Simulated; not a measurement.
Calculated with an electronic-structure code (gas phase, PBE0-D4/def2-TZVP geometries, no zero-point term in ΔE). CCSD(T)/CBS adds triple-zeta CCSD(T) − MP2 to the extrapolated MP2 energy (def2 sets, frozen cores). DFT in def2-TZVPP. B3LYP here is the variant with VWN-RPA as its local correlation; programs differ in this. Elements past krypton have def2 core potentials. For Sb outer-core shells are correlated without core-valence functions, which leaves a few kJ/mol of doubt a bond. One conformer a species, not always the lowest.

Reaction (redistribution): `N[BH][SbH2]` + `CBCC` → `CB[CH2][SbH2]` + `CBN`

```
         level  ΔE (eV)
       ωB97X-V    -0.51
       ωB97M-V    -0.57
        B2PLYP    -0.58
         B3LYP    -0.54
MP2/def2-TZVPP    -0.65
 HF/def2-QZVPP    -0.44
 MP2/CBS(def2)    -0.66
CCSD/CBS(def2)    -0.57
```

(1) What does CCSD(T)/CBS give? (Best estimate.)

Largest T1 diagnostic among the species: 0.014.

Answers

(1) The calculation gave: -0.60 eV. The listed levels differ from it by 0.09, 0.03, 0.02, 0.06, -0.05, 0.16, -0.06, 0.03 eV.

In def2-TZVPP, CCSD(T) changes the Hartree–Fock value by −0.16 eV (the triples alone add −0.03 eV) and MP2 changes it by −0.22 eV. The D4 term adds −0.04 eV with B3LYP and −0.02 eV with PBE0; it sums over pairs of atoms, weighted by their polarisabilities, and B3LYP, whose exchange is more repulsive, gets the larger term.

CCSD(T)/CBS has its own doubt, a few kJ/mol and more with outer-core shells, so smaller differences from it don't rank the levels.

Wall-clock times of runs on species here (8 to 13 atoms): PBE0-D4/def2-TZVPP single point (4 runs), 1.8 to 3.1 s each on 2 to 4 threads; B97M-V/def2-TZVPP single point (3 runs), 7 to 8.5 s each on 2 threads; PBE0-D4/def2-TZVP relaxation (4 runs), 11 to 46 s each on 2 to 4 threads; CCSD(T)/def2-TZVPP single point (4 runs), 25 s to 5.4 min each on 2 to 4 threads. They ran on Arm Neoverse V2 or Intel Xeon Platinum 8488C (where recorded). Some hosts were shared, and the program was a development build.
